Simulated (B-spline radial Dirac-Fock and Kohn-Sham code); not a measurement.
# How the binding energies of Bk⁺ add up

System: Bk⁺, configuration [Rn] 5f8 7s2 (an excited configuration); nuclear rms radius 5.8153 fm (A = 247).

Method: Dirac-Fock ΔSCF + Breit + QED. Computed with an atomic code on a B-spline grid. No correlation. Energies are counted from the vacuum level.

All terms are in eV, carry their sign (relaxation lowers the binding energy) and add up to the binding energy; ⟨r⟩ is the mean radius of the orbital in the initial state.

| subshell | −ε (Koopmans) | relaxation | Gaunt | retardation | QED | binding energy | ⟨r⟩ (bohr) |
| --- | --- | --- | --- | --- | --- | --- | --- |
| K (1s) | 132567.5 | -111.45 | -640.73 | 62.35 | -309.86 | 131567.8 | 0.013 |
| L1 (2s) | 25479.5 | -67.43 | -80.18 | 6.37 | -53.10 | 25285.1 | 0.052 |
| L2 (2p1/2) | 24590.7 | -73.67 | -134.54 | 12.24 | -5.58 | 24389.2 | 0.042 |
| L3 (2p3/2) | 19589.3 | -66.46 | -82.71 | 20.32 | -7.25 | 19453.2 | 0.053 |
| M1 (3s) | 6639.7 | -39.33 | -16.26 | 1.33 | -12.46 | 6573.0 | 0.136 |
| M2 (3p1/2) | 6234.4 | -41.09 | -27.09 | 1.98 | -1.69 | 6166.5 | 0.127 |
| M3 (3p3/2) | 5055.1 | -37.10 | -16.13 | 4.18 | -1.98 | 5004.0 | 0.147 |
| M4 (3d3/2) | 4425.2 | -41.03 | -12.06 | 1.21 | 0.84 | 4374.1 | 0.126 |
| M5 (3d5/2) | 4195.1 | -39.76 | -8.50 | 1.32 | 0.28 | 4148.4 | 0.132 |
| N1 (4s) | 1800.6 | -19.63 | -3.84 | 0.32 | -3.36 | 1774.0 | 0.293 |
| N2 (4p1/2) | 1613.5 | -19.88 | -6.51 | 0.45 | -0.37 | 1587.2 | 0.291 |
| N3 (4p3/2) | 1294.1 | -17.77 | -3.47 | 1.02 | -0.47 | 1273.4 | 0.328 |
| N4 (4d3/2) | 998.2 | -18.17 | -2.05 | 0.17 | 0.26 | 978.4 | 0.322 |
| N5 (4d5/2) | 940.3 | -17.57 | -1.19 | 0.21 | 0.12 | 921.8 | 0.333 |
| N6 (4f5/2) | 550.1 | -18.67 | 0.00 | -0.11 | 0.25 | 531.6 | 0.318 |
| N7 (4f7/2) | 534.6 | -18.33 | 0.40 | -0.10 | 0.19 | 516.7 | 0.324 |
| O1 (5s) | 434.5 | -8.88 | -0.87 | 0.06 | -0.85 | 423.9 | 0.606 |
| O2 (5p1/2) | 356.6 | -8.57 | -1.45 | 0.09 | -0.06 | 346.6 | 0.627 |
| O3 (5p3/2) | 276.9 | -7.36 | -0.68 | 0.23 | -0.08 | 269.0 | 0.703 |
| O4 (5d3/2) | 160.0 | -6.49 | -0.25 | 0.01 | 0.08 | 153.3 | 0.776 |
| O5 (5d5/2) | 147.7 | -6.13 | -0.07 | 0.02 | 0.05 | 141.6 | 0.804 |
| O6,7 (5f) | 22.78 | -3.60 | 0.15 | -0.03 | 0.05 | 19.35 | 1.169 |
| P1 (6s) | 77.42 | -2.27 | -0.15 | 0.01 | -0.16 | 74.83 | 1.335 |
| P2 (6p1/2) | 51.66 | -2.04 | -0.23 | 0.01 | 0.00 | 49.40 | 1.473 |
| P3 (6p3/2) | 37.54 | -1.45 | -0.08 | 0.03 | 0.00 | 36.04 | 1.719 |
| Q1 (7s) | 12.26 | -0.16 | -0.01 | 0.00 | -0.02 | 12.07 | 3.597 |

For the deepest level, K (1s), the Breit terms make up -0.440 % of the binding energy, QED -0.236 % and orbital relaxation -0.085 %.

Spin-orbit splittings: 2p 4936.0 eV, 3p 1162.5 eV, 3d 225.7 eV, 4p 313.8 eV, 4d 56.60 eV, 4f 14.89 eV, 5p 77.64 eV, 5d 11.73 eV.
